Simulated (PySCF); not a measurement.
Ag(CO)(SeMe): computed shieldings and shifts

Ag(CO)(SeMe), C2H3AgOSe, point group C1.

Cartesian coordinates in Å; atom numbers follow the order of the lines, from 1:
```xyz
8

Ag    0.6671   -0.2302    1.3607
C     0.3442   -1.2893    3.0606
O     0.1621   -1.8762    4.0066
Se    1.1383    1.0762   -0.6058
C    -0.3714    0.6299   -1.7773
H    -0.2996   -0.4057   -2.1328
H    -0.3083    1.3080   -2.6391
H    -1.3324    0.7873   -1.2729
```

GIAO calculations in PySCF 2.14 on the PBE0-D3(BJ)/def2-SVP structure: isolated species, scalar relativity only through the core potential, equivalent atoms averaged; basis pcSseg-1 (def2-TZVP on Ag).

(1) Give the isotropic shieldings (ppm) with B3LYP, PBE0.

(2) And the chemical shifts, against references computed in the same way?

(3) Which part of the shielding of Se4 depends on the functional?

## Answers

(1) 
| atoms | environment | B3LYP | PBE0 |
| --- | --- | --- | --- |
| Se4 | selenium bonded to C, Ag | 1704 | 1847 |
| O3 | oxygen bonded to C | -60.4 | -58.0 |
| C2 | carbon bonded to Ag, O | 8.2 | 11.7 |
| C5 | carbon bonded to Se, 3 H | 172.5 | 178.7 |
| H6/H7/H8 | hydrogen on a carbon bonded to Se | 29.42 | 29.37 |
| HOMO–LUMO gap (eV) | – | 2.75 | 3.14 |

(2) 
| atoms | nucleus, reference | B3LYP | PBE0 |
| --- | --- | --- | --- |
| Se4 | 77Se, Me2Se | -24 | -77 |
| O3 | 17O, H2O | 394.5 | 392.6 |
| C2 | 13C, TMS | 171.0 | 172.7 |
| C5 | 13C, TMS | 6.7 | 5.7 |
| H6/H7/H8 | 1H, TMS | 1.96 | 1.90 |

(3) Diamagnetic: B3LYP 2996, PBE0 2996 ppm; paramagnetic: B3LYP -1292, PBE0 -1149 ppm. The diamagnetic part, set mainly by inner electrons, hardly moves; the paramagnetic part goes with low-lying magnetically allowed excitations and carries the spread.

Ag is described by an effective core potential, so it has no shielding of its own here; spin–orbit effects on the atoms bonded to it, which can be large, are absent, and the values of these neighbours are rough. Relativistic effects, spin–orbit coupling among them, are left out; they matter for Se and for the light atoms bonded to it. Unscaled 17O shifts of doubly bonded oxygen tend to come out too high, by tens of ppm or more. Experimental scales use liquid or dissolved standards, which lie at an offset from isolated H2O (liquid H2O: subtract about 36 ppm).

Wall times with 8 atoms in the input: B3LYP/pcSseg-1 Ag:def2-TZVP NMR shielding, 17 s; PBE0/pcSseg-1 Ag:def2-TZVP NMR shielding, 23 s. They ran on one thread (processor not recorded). Each time covers all that its run computed.
